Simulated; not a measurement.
Input:

Input:
```yaml
crystal:
  periodic: [false, false, false]
  atoms:
    - {symbol: Be, position_ang: [0.80158953, 0.46523350, 0.95117903]}
    - {symbol: Cl, position_ang: [0.85700303, 0.15872987, -1.01800888]}
    - {symbol: Cl, position_ang: [-1.04561233, -0.26819657, 0.79420205]}
basis:
  gaussian:
    orbitals: def2-TZVPD
hamiltonian:
  xc: {name: HSE06}
magnetization: {spin_polarized: true, initial_magnetization: 2}
output: {forces: true}
```

**Question.** Predict the final energy.

**Answer.** -934.80047 Eh (HSE06/def2-TZVPD) for the bent triplet of BeCl2 (unrestricted, ⟨S²⟩ = 2.005). This is an excited state; the ground state is the linear singlet. The basis has 114 functions.
